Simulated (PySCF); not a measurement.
[PySCF: GFN2-xTB geometry; shieldings: GIAO PBE0/pcSseg-1; averaged over atoms made equivalent by symmetry, fast rotation or ring inversion; non-relativistic Hamiltonian; in vacuum; single conformer]

Referencing at the same level of theory: $^{1}$H (31.72 ppm) and $^{13}$C (186.93 ppm) vs TMS. Shifts are as computed. Against solution values, carbons near 30 ppm lie about +3 ppm off and those near 130 ppm about +5 ppm. Of 1211 compounds with measured shifts, 218 miss one by over three times the rms of a fit or turn the order of signals round; such compounds aren't used in these exercises.

Q: Order these molecules by the shift of their most shielded carbon, lowest δ first.
A. CO[C@@H]1C[C@@H](C)[C@@H]1C
B. C=NC1=CCC1
C. CO[Si@H]1OCC(=O)O[SiH2]1
D. C#CC/C=N\C
E. Cn1cccc1

A: A (16.8 ppm, methyl carbon), D (21.4 ppm, propargylic sp3 CH2), B (25.6 ppm, allylic sp3 CH2), E (36.8 ppm, methyl carbon bonded to N), C (53.5 ppm, methyl carbon bonded to O).

Q: Order these molecules by the shift of their most shielded carbon-bound hydrogen, lowest δ first.
A. C=C(C)/C(F)=C/C
B. CO[C@@H]1C[C@@H](C)[C@@H]1C
C. FC(F)[C@@]12C=CC[C@]1(F)C2
D. C=NC1=CCC1
E. C#CC/C=N\C
F. Cn1cccc1

A: C (0.43 ppm, hydrogen on a three-membered-ring carbon), B (1.12 ppm, hydrogen on a methyl carbon), E (1.52 ppm, hydrogen on a terminal alkyne carbon), A (1.90 ppm, hydrogen on an allylic methyl carbon), D (2.43 ppm, hydrogen on an allylic sp3 CH2), F (3.75 ppm, hydrogen on a methyl carbon bonded to N).

Q: How many $^{13}$C and $^{1}$H signals does each give (equivalence by symmetry and fast rotation, but not about amide C–N or C=N bonds)? `CO[C@@H]1C[C@@H](C)[C@@H]1C`, `CO[Si@H]1OCC(=O)O[SiH2]1`, `Cn1cccc1`, `C#CC/C=N\C`, `C=C(C)/C(F)=C/C`, `C=NC1=CCC1`, `FC(F)[C@@]12C=CC[C@]1(F)C2`

A: CO[C@@H]1C[C@@H](C)[C@@H]1C: 7 C, 8 H; CO[Si@H]1OCC(=O)O[SiH2]1: 3 C, 6 H; Cn1cccc1: 3 C, 3 H; C#CC/C=N\C: 5 C, 4 H; C=C(C)/C(F)=C/C: 6 C, 5 H; C=NC1=CCC1: 5 C, 5 H; FC(F)[C@@]12C=CC[C@]1(F)C2: 7 C, 7 H.

Run times: 7 timed runs behind this (PBE0/pcSseg-1 NMR shielding; inputs of 13 to 22 atoms) took 11 s to 2.5 min of wall time each (median 30 s), on one thread of various Arm Neoverse and Intel Xeon processors (where recorded). Some hosts were shared with other jobs.
